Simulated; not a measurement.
def2 core potentials replace the inner electrons of Sn.

Z-matrix (Å, degrees):
```
Sn
N 1 2.0362
C 2 1.4377 1 119.48
H 3 1.1018 2 110.70 1 -28.46
H 3 1.1084 4 107.14 2 121.18
H 3 1.1128 4 107.66 5 114.23
C 2 1.4381 3 114.30 4 179.64
H 7 1.1011 2 110.31 3 177.51
H 7 1.1084 8 107.64 2 -121.26
H 7 1.1125 8 107.65 9 -114.60
N 1 2.0426 2 100.84 3 52.54
C 11 1.4386 1 121.21 2 -171.08
H 12 1.1000 11 111.43 1 29.56
H 12 1.1085 13 107.16 11 -121.49
H 12 1.1122 13 107.15 14 -114.06
C 11 1.4406 12 113.21 13 178.53
H 16 1.1009 11 110.60 12 -177.34
H 16 1.1084 17 107.59 11 121.24
H 16 1.1121 17 107.63 18 114.73
N 1 2.0445 2 101.86 3 172.18
C 20 1.4371 1 121.27 2 150.79
H 21 1.1012 20 111.13 1 -32.36
H 21 1.1083 22 106.89 20 120.94
H 21 1.1123 22 107.16 23 114.04
C 20 1.4400 21 113.81 22 178.98
H 25 1.1019 20 110.63 21 -177.88
H 25 1.1082 26 107.05 20 -120.77
H 25 1.1122 26 107.61 27 -114.47
C 1 2.1734 2 115.43 3 -69.91
H 29 1.1010 1 104.94 2 -82.89
H 29 1.1010 30 107.99 22 -161.44
C 29 1.4849 30 112.10 31 -123.59
C 32 1.3375 29 126.05 30 -17.65
H 33 1.0925 32 121.25 29 -179.38
H 33 1.0951 34 117.05 32 179.76
H 32 1.0974 33 118.18 34 0.24
```
Charge 0, spin multiplicity 1.

Question: Give the HOMO, total energy and dipole moment at the level PBE0-D3(BJ)/def2-SVP.

Answer: 
| Item | Value |
|---|---|
| HOMO | -5.53 eV |
| total energy | -734.3245 Ha |
| dipole moment | 0.152 e·Å |
